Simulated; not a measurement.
Program: an electronic-structure code. Geometries: PBE0-D4/def2-TZVP. ΔE: electronic, gas phase. CCSD(T)/CBS adds triple-zeta CCSD(T) − MP2 to the extrapolated MP2 energy (def2 sets, frozen cores). This one scheme is used for every species. Functionals use def2-TZVPP. B3LYP here is the variant with VWN-RPA as its local correlation; programs differ in this. One conformer a species, not always the lowest.

`CCS[SiH3]` + `C[SiH2][AlH][OH]` → `C[SiH2][AlH][O][SiH3]` + `CCS`  (ligand exchange at the Si–S bond)

`CCS[SiH3]`:

```xyz
12

C     1.613   -1.359    0.026
C     0.690   -0.169   -0.142
S    -0.969   -0.586    0.501
Si   -1.957    1.253    0.116
H     1.712   -1.635    1.077
H     2.608   -1.119   -0.359
H     1.237   -2.227   -0.519
H     0.599    0.104   -1.195
H     1.071    0.696    0.405
H    -3.355    1.086    0.583
H    -1.307    2.377    0.843
H    -1.941    1.578   -1.336
```

`C[SiH2][AlH][OH]`:

Z-matrix (Å, degrees):
```
C
Si 1 1.881
H 1 1.092 2 110.6
H 1 1.092 2 110.6 3 -119.2
H 1 1.092 2 111.0 3 120.4
Al 2 2.449 1 113.6 3 60.3
H 2 1.496 1 109.6 3 -177.5
H 2 1.495 1 109.6 3 -62.3
O 6 1.702 2 115.2 1 3.3
H 6 1.593 2 126.6 1 -176.8
H 9 0.956 6 123.1 2 179.7
```

`C[SiH2][AlH][O][SiH3]`:

Cartesian coordinates in Å:
```
C -1.374 -1.454 -0.657
Si 0.415 -1.931 -0.317
Al 1.809 -0.025 0.349
O 1.041 1.471 0.535
Si -0.101 2.624 0.591
H -1.434 -0.725 -1.468
H -1.964 -2.329 -0.940
H -1.831 -1.005 0.227
H 1.000 -2.579 -1.530
H 0.459 -2.971 0.756
H 3.369 -0.048 0.629
H 0.095 3.589 -0.523
H -1.461 2.028 0.466
H -0.024 3.355 1.883
```

`CCS`:

Z-matrix (Å, degrees):
```
C
C 1 1.514
H 1 1.094 2 110.6
H 1 1.091 2 111.0 3 120.4
H 1 1.093 2 111.0 3 -119.6
S 2 1.813 1 114.1 3 -177.2
H 2 1.092 1 111.5 3 58.7
H 2 1.093 1 110.8 3 -60.2
H 6 1.343 2 96.8 1 -62.2
```

```csv
level,ΔE (kcal/mol),difference from CCSD(T)/CBS
PBE-D4,-9.0,3.6
r2SCAN-D4,-11.7,0.9
PBE0-D4,-10.5,2.1
B3LYP-D4,-13.4,-0.8
ωB97X-V,-12.8,-0.2
ωB97M-V,-12.7,-0.1
B2PLYP,-13.6,-1.0
PBE,-9.1,3.5
r2SCAN,-11.7,0.9
PBE0,-10.5,2.1
B3LYP,-13.6,-1.0
HF/def2-TZVPP,-18.2,-5.6
MP2/def2-TZVPP,-12.5,0.1
SCS-MP2/def2-TZVPP,-14.1,-1.5
CCSD/def2-TZVPP,-14.3,-1.7
CCSD(T)/def2-TZVPP,-13.3,-0.7
HF/def2-QZVPP,-18.7,-6.1
MP2/def2-QZVPP,-12.3,0.3
SCS-MP2/def2-QZVPP,-13.8,-1.2
HF/CBS(def2),-18.8,-6.2
MP2/CBS(def2),-11.8,0.8
CCSD/CBS(def2),-13.5,-0.9
CCSD(T)/CBS,-12.6,0
```

Largest T1 diagnostic among the species: 0.012.

In def2-TZVPP, CCSD(T) changes the Hartree–Fock value by +4.8 kcal/mol (the triples alone add +0.9 kcal/mol) and MP2 changes it by +5.6 kcal/mol. From PBE to PBE0 (25 % exact exchange), in def2-TZVPP and without D4, ΔE moves by −1.4 kcal/mol.

CCSD(T)/CBS has its own doubt, a few kJ/mol and more with outer-core shells, so smaller differences from it don't rank the levels.

Wall times of runs on species here (9 to 14 atoms): PBE-D4/def2-TZVPP single point (4 runs), 1.7 to 6 s each; r2SCAN-D4/def2-TZVPP single point (4 runs), 2.3 to 9 s each; wB97X-V/def2-TZVPP single point (4 runs), 3.7 to 16 s each; MP2/def2-QZVPP single point (3 runs), 9.5 to 30 s each; PBE0-D4/def2-TZVP relaxation (4 runs), 11 s to 2.2 min each; PBE0-D4/def2-TZVP vibrational analysis (3 runs), 50 s to 6.6 min each. They ran on 2 to 4 threads of Intel Xeon Platinum 8259CL or Intel Xeon Platinum 8488C (where recorded). Some hosts were shared, so the times are rough. The program was a development build.
